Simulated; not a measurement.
A set of 12 reactions (ligand exchange), with CCSD(T)/CBS values in kJ/mol:

```csv
reaction,ΔE
`C[SiH](F)N=C=O` + `O[SiH](O)S` → `C[SiH](F)S[SiH](O)O` + `N=C=O`,24.1
`C[Se][AlH][OH]` + PH₃ → `C[Se]P` + `[OH][AlH2]`,100.6
`O[Si@H](Cl)[Si@H](F)Cl` + `O[Si](O)(F)F` → `O[SiH](Cl)O[Si](O)(F)F` + `F[SiH2]Cl`,-153.9
`N[SiH2][GeH2][SH]` + `N[Si](O)(Cl)Cl` → `N[SiH2]O[Si](N)(Cl)Cl` + `[SH][GeH3]`,-118.2
`[CH3][Zn][CH2][CH2][GeH3]` + `CN[SiH2]F` → `C[N]([GeH3])[SiH2]F` + `C[CH2][Zn][CH3]`,-20.8
`C[B](C)[GeH3]` + `O=CO` → `CB(C)OC=O` + GeH₄,-116.5
`C[CH2][SnH2][SiH3]` + `NC(O)O` → `OC(O)N[SiH3]` + `C[CH2][SnH3]`,-5.6
`CN([SiH2]O)[SiH2]O` + `OBF` → `O[SiH2]OBF` + `CN[SiH2]O`,-36.1
`[CH3][SnH2][BH][SiH3]` + `C#C[SiH2]S` → `C#C[SiH2]S[SiH3]` + `[BH2][SnH2][CH3]`,-70.8
`O[SiH](O)[SiH2]Cl` + `[OH][AlH2]` → `O[SiH](O)[O][AlH2]` + `[SiH3]Cl`,-158.1
`C[SiH](N)[AlH2]` + `OCS[SiH3]` → `[AlH2][O]CS[SiH3]` + `C[SiH2]N`,-174.0
`CBC#CCC` + `NC=[Se]` → `CBNC=[Se]` + `C#CCC`,-61.3
```

Isolated molecules relaxed with PBE0-D4/def2-TZVP; ΔE leaves out vibrations. CCSD(T)/CBS adds triple-zeta CCSD(T) − MP2 to the extrapolated MP2 energy (def2 sets, frozen cores). This one scheme is used for every species. DFT in def2-TZVPP. B3LYP here is the variant with VWN-RPA as its local correlation; programs differ in this. def2 core potentials past Kr. For Ge, Se, Sn outer-core shells are correlated without core-valence functions, which leaves a few kJ/mol of doubt a bond. Scalar relativity is left out up to krypton. One conformer a species, not always the lowest. Close contacts that the SMILES don't draw, and that count in the energies: S···Al 2.50 Å in `[AlH2][O]CS[SiH3]`.

(1) Give the mean, mean absolute and largest difference (level minus CCSD(T)/CBS, kJ/mol) for: PBE0-D4, B3LYP-D4, ωB97X-V, ωB97M-V, PBE, PBE0, HF/def2-TZVPP, MP2/def2-TZVPP, SCS-MP2/def2-TZVPP, CCSD/def2-TZVPP, CCSD(T)/def2-TZVPP, MP2/def2-QZVPP, HF/CBS(def2), CCSD/CBS(def2). (Estimate.)

The largest T1 diagnostic in the set is 0.018, for `N=C=O` (customary mark 0.02).

CCSD(T)/CBS is a level of theory with its own doubt, and the functionals carry their triple-zeta basis error, so these figures describe this set and don't rank the functionals.

## Answers

(1) Computed: 
```tsv
level	mean	mean absolute	largest
PBE0-D4	7.0	8.7	18.4
B3LYP-D4	0.2	3.5	10.5
ωB97X-V	0.0	3.1	7.7
ωB97M-V	-2.1	3.4	-7.0
PBE	12.0	14.6	32.3
PBE0	7.9	9.0	20.1
HF/def2-TZVPP	-8.9	16.7	30.6
MP2/def2-TZVPP	-4.2	4.9	-10.9
SCS-MP2/def2-TZVPP	-5.3	6.6	-10.7
CCSD/def2-TZVPP	-1.5	4.3	8.6
CCSD(T)/def2-TZVPP	-1.0	2.4	-5.0
MP2/def2-QZVPP	-4.1	4.4	-11.7
HF/CBS(def2)	-10.4	17.9	31.9
CCSD/CBS(def2)	-0.5	2.2	6.0
```

Wall times of runs on species here (4 to 15 atoms): PBE0-D4/def2-TZVPP single point (47 runs), 0.65 to 17 s each on 2 to 4 threads, plus one NVIDIA H100 GPU for 6 of the runs; wB97X-V/def2-TZVPP single point (47 runs), 1.9 to 38 s each on 2 to 4 threads, plus one NVIDIA H100 GPU for 6 of the runs; PBE0-D4/def2-TZVP relaxation (47 runs), 2.5 s to 3.9 min each on 2 to 4 threads, plus one NVIDIA H100 GPU for 10 of the runs; PBE0-D4/def2-TZVP vibrational analysis (32 runs), 8.5 s to 7.5 min each on 2 to 4 threads, plus one NVIDIA H100 GPU for 4 of the runs. They ran on various AMD EPYC, Arm Neoverse and Intel Xeon processors (where recorded). Some hosts and some GPUs were shared, so the times are rough. The program was a development build.
